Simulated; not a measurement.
The numbers below are computed, except where a source is named.
The radium ion Ra84+, 4 electrons, occupied as [He] 2s2 (the NIST ground configuration).

Code: a radial shooting solver on a logarithmic mesh with Libxc functionals. Model: Dirac Kohn-Sham, exchange-only PBE, spin-unpolarised, spherical densities, finite nucleus; Fermi nuclear charge, rms radius 5.7211 fm.

Energy parts (hartree):
total: -10848.8217
kinetic: 14219.2489
electron-nucleus: -25233.9138
Hartree: 254.6445
exchange: -88.8013

Orbitals (lengths in bohr, moments of r in powers of bohr):
orbital	occ.	eigenvalue (hartree)	<1/r>	<r^2>	<r^4>	small-component weight
1s1/2	2	-4244.508	113.7	0.0002940	2.427e-07	1.15e-01
2s1/2	2	-1064.561	29.71	0.004064	0.00002883	2.89e-02

The highest occupied level is 2s1/2 at -28968 eV. The density falls to 0.001 e/bohr^3 at r = 0.24 bohr. The electron density at the nucleus is 4.239e+06 e/bohr^3.

Time and hardware: the run behind this took 0.02 s of wall time on one thread (processor not recorded).
